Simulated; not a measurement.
Neutral radon, 86 electrons, occupied as [Rn].

Calculated with a radial shooting solver on a logarithmic mesh with Libxc functionals: scalar-relativistic Kohn-Sham, exchange-only B88, spin-polarised, spherical densities, point nucleus.

Energy parts (eV):
part                   energy
total              -640911.26
kinetic             735746.54
electron-nucleus  -1608871.43
Hartree             243532.13
exchange            -11318.50

Orbitals (lengths in bohr, moments of r in powers of bohr; <r^-3> diverges for s and p1/2):
orbital  occ.  eigenvalue (eV)  <r^-3>
1s          2        -98660.56       -
2s          2        -17964.64       -
2p          6        -15226.27   35880
3s          2        -4404.677       -
3p          6        -3630.788    8477
3d         10        -2891.121   995.3
4s          2        -1048.890       -
4p          6        -795.6419    2143
4d         10        -518.0113   225.5
4f         14        -215.3933   47.98
5s          2        -200.4916       -
5p          6        -126.5810   446.7
5d         10         -45.1040   34.44
6s          2         -20.9062       -
6p          6          -6.7889   46.39

The highest occupied level is 6p at -6.789 eV. Summed over all electrons, <r^2> = 77.46 bohr^2, which gives a Langevin (diamagnetic) susceptibility term of -61.3 x 10^-6 cm^3/mol. The density falls to 0.001 e/bohr^3 at r = 4.62 bohr.

Cost: the run behind this took 0.48 s of wall time on one thread (processor not recorded).
